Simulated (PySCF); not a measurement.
A species of formula C6H8ClNS has this rotational fingerprint, computed with PBE0/pcSseg-1 in PySCF (dipole) on a GFN2-xTB geometry, gas phase:

| Quantity | Value |
| --- | --- |
| Rotational constants | A = 1339, B = 732.6, C = 488.9 MHz |
| Dipole components | \|μa\| = 0.86 D, \|μb\| = 1.44 D, \|μc\| = 0.19 D |
| Inertial defect | -33.54 u·Å² |
| κ | -0.43 |

Question: Which structure is it? (One computed conformer of each.)
A. `[N:1]#[C:2]/[C:3]([Cl:4])=[CH:5]\[CH2:6][CH2:7][CH2:8][SH:9]` with C3–C5–C6–C7 113°, C5–C6–C7–C8 177°, C6–C7–C8–S9 -178°, C7–C8–S9–H -64°
B. `[CH3:1][CH2:2][c:3]1[s:4][n:5][c:6]([CH3:7])[c:8]1[Cl:9]` with C1–C2–C3–S4 2°
C. `[CH3:1][CH2:2][CH2:3][c:4]1[cH:5][s:6][c:7]([Cl:8])[n:9]1` with C1–C2–C3–C4 -66°, C2–C3–C4–C5 110°
D. `[CH2:1]=[C:2]([Cl:3])[S:4][CH2:5][C@H:6]([CH3:7])[C:8]#[N:9]` with C1–C2–S4–C5 154°, C2–S4–C5–C6 -174°, S4–C5–C6–C7 -66°
E. `[CH3:1][S:2][CH2:3][CH2:4]/[C:5]([Cl:6])=[CH:7]\[C:8]#[N:9]` with C1–S2–C3–C4 76°, S2–C3–C4–C5 180°, C3–C4–C5–Cl6 -80°

Answer: E. It is CSCC/C(Cl)=C\C#N, an asymmetric top, point group C1. The candidates at the same level (rigid rotor, commonest isotopes):

```tsv
SMILES	A (MHz)	B (MHz)	C (MHz)	μa (D)	μb (D)	μc (D)	Δ (u·Å²)	point group	rotor
N#C/C(Cl)=C\CCCS	2509	373.7	346.1	1.09	2.20	1.22	-93.83	C1	near-prolate asymmetric top
C=C(Cl)SC[C@H](C)C#N	2203	577.8	498.7	2.13	2.62	0.20	-90.79	C1	near-prolate asymmetric top
CSCC/C(Cl)=C\C#N	1339	732.6	488.9	0.86	1.44	0.19	-33.54	C1	asymmetric top
CCc1snc(C)c1Cl	1604	1067	648.3	1.00	1.55	0.01	-9.41	near Cs	asymmetric top
CCCc1csc(Cl)n1	2123	696.7	597.1	1.39	1.64	0.09	-116.99	C1	asymmetric top
```

`CCCc1csc(Cl)n1` has A 59 % too high; `N#C/C(Cl)=C\CCCS` has A 87 % too high; `C=C(Cl)SC[C@H](C)C#N` has A 65 % too high; `CCc1snc(C)c1Cl` has B 46 % too high. No structure here is proved a minimum.

Time and hardware: 5 timed runs behind this (PBE0/pcSseg-1 NMR shielding; inputs of 17 atoms) needed 36 to 82 s of wall time each (median 61 s), on one thread of Arm Neoverse V1 or Intel Xeon Platinum 8259CL. The hosts were shared, so the times are rough.
